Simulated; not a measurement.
Ideal-gas functions of C₂H₅ISn, SMILES `[I][SnH]1[CH2][CH2]1` at 500 K and 1 bar, from a frequency run at PBE0-D4/def2-TZVP.

Molar mass 274.68 g/mol, point group C1 (symmetry number 1), electronic degeneracy 1, moments of inertia 166.683, 575.48, 703.303 u Å². Harmonic wavenumbers (cm⁻¹, unscaled): 82, 105, 162, 180, 283, 442, 491, 545, 823, 974, 1000, 1038, 1236, 1346, 1460, 1615, 1704, 3149, 3169, 3237, 3269.

Use S(trans) = R[1.5 ln M + 2.5 ln T − 1.1517]; rotational temperatures θ = 24.2544 K / I; S(rot) = R[ln(√π/σ · √(T³/θAθBθC)) + 1.5]; for each mode x = 1.438777 ν̃/T, S = R[x/(eˣ − 1) − ln(1 − e⁻ˣ)] and H = RT x/(eˣ − 1); 1 cm⁻¹ = 0.0119627 kJ/mol; R = 8.31446 J/(mol·K).

Task: By hand: the entropy, in J/(mol·K).

Result: Translation 189.6. Rotation: θ = 0.1455, 0.0421, 0.0345 K, giving 129.9. Vibration, mode by mode: 20.34, 18.30, 14.74, 13.88, 10.25, 6.85, 6.10, 5.38, 2.85, 2.02, 1.91, 1.75, 1.11, 0.86, 0.66, 0.45, 0.37, 0.01, 0.01, 0.01, 0.01, in all 107.8. Electronic 0.0. Sum 427.3 J/(mol·K).

Task: By hand: H − E and G − E in kJ/mol, counted from the electronic energy.

Result: Zero-point energy ½ × 26310 × 0.0119627 = 157.4; thermal vibration 26.6; translation, rotation and pV give 4 RT = 16.6. H − E = 200.6 kJ/mol, and G − E = 200.6 − 500 × 427.3/1000 = -13.0 kJ/mol.

Vibration gives 25 % of the entropy, 38.6 J/(mol·K) of it from the modes under 150 cm⁻¹: soft modes count most, and the harmonic formula is weakest for them. The sum counts one conformer and one mirror image; others add a mixing term.

Wall times of runs on this molecule (9 atoms): PBE0-D4/def2-TZVP relaxation, 27 s; PBE0-D4/def2-TZVP vibrational analysis, 1.8 min. They ran on 4 threads (processor not recorded). The program was a development build.
